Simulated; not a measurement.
Sg+, 105 electrons, occupied as [Rn] 5f14 6d3 7s2.

All-electron calculation, scalar-relativistic Kohn-Sham, LDA (Slater exchange, VWN5 correlation), spin-unpolarised, spherical densities, finite nucleus; Fermi nuclear charge, rms radius 5.97 fm (estimated from 0.836 A^(1/3) + 0.57 fm); hard spherical wall at 3 bohr. Program: a radial shooting solver on a logarithmic mesh with Libxc functionals.

Energy parts (eV):
| part | energy |
|---|---|
| total | -1100229.27 |
| kinetic | 1393628.61 |
| electron-nucleus | -2877614.07 |
| Hartree | 399976.68 |
| exchange-correlation | -16220.49 |

Orbitals (lengths in bohr, moments of r in powers of bohr; r(max) is where P^2 peaks):
1s: occ. 2; eigenvalue (eV) -165574.0; <r> 0.01088; <r^4> 8.816e-08; r(max) 0.006082
2s: occ. 2; eigenvalue (eV) -32814.16; <r> 0.04561; <r^4> 0.00001115; r(max) 0.03816
2p: occ. 6; eigenvalue (eV) -25589.59; <r> 0.04466; <r^4> 0.00001217; r(max) 0.03433
3s: occ. 2; eigenvalue (eV) -8644.564; <r> 0.1184; <r^4> 0.0003935; r(max) 0.1095
3p: occ. 6; eigenvalue (eV) -6699.303; <r> 0.1263; <r^4> 0.0005385; r(max) 0.1162
3d: occ. 10; eigenvalue (eV) -5372.585; <r> 0.1160; <r^4> 0.0004273; r(max) 0.09577
4s: occ. 2; eigenvalue (eV) -2378.476; <r> 0.2532; <r^4> 0.007463; r(max) 0.2425
4p: occ. 6; eigenvalue (eV) -1747.209; <r> 0.2798; <r^4> 0.01141; r(max) 0.2669
4d: occ. 10; eigenvalue (eV) -1242.011; <r> 0.2888; <r^4> 0.01391; r(max) 0.2693
4f: occ. 14; eigenvalue (eV) -751.0884; <r> 0.2763; <r^4> 0.01325; r(max) 0.2281
5s: occ. 2; eigenvalue (eV) -572.0979; <r> 0.5057; <r^4> 0.1137; r(max) 0.4873
5p: occ. 6; eigenvalue (eV) -365.0770; <r> 0.5794; <r^4> 0.2011; r(max) 0.5515
5d: occ. 10; eigenvalue (eV) -186.5171; <r> 0.6624; <r^4> 0.3690; r(max) 0.6106
5f: occ. 14; eigenvalue (eV) -23.7109; <r> 0.8692; <r^4> 1.439; r(max) 0.7054
6s: occ. 2; eigenvalue (eV) -85.4329; <r> 1.088; <r^4> 2.475; r(max) 1.000
6p: occ. 6; eigenvalue (eV) -35.9773; <r> 1.356; <r^4> 5.759; r(max) 1.227
6d: occ. 3; eigenvalue (eV) 4.8371; <r> 1.673; <r^4> 11.72; r(max) 1.623
6f: occ. 0; eigenvalue (eV) 43.6444; <r> 1.877; <r^4> 18.13; r(max) 2.047
7s: occ. 2; eigenvalue (eV) 11.9429; <r> 1.879; <r^4> 18.05; r(max) 2.037
7p: occ. 0; eigenvalue (eV) 37.8069; <r> 1.880; <r^4> 20.01; r(max) 2.216
7d: occ. 0; eigenvalue (eV) 75.2302; <r> 1.802; <r^4> 19.50; r(max) 2.360

The highest occupied level is 7s at 11.943 eV. The pressure on the wall is 1130 GPa. Summed over all electrons, <r^2> = 55.21 bohr^2, which gives a Langevin (diamagnetic) susceptibility term of -43.7 x 10^-6 cm^3/mol. The electron density at the nucleus is 2.33e+07 e/bohr^3 (large components only).

Timing: the run behind this took 0.18 s of wall time on one thread (processor not recorded).
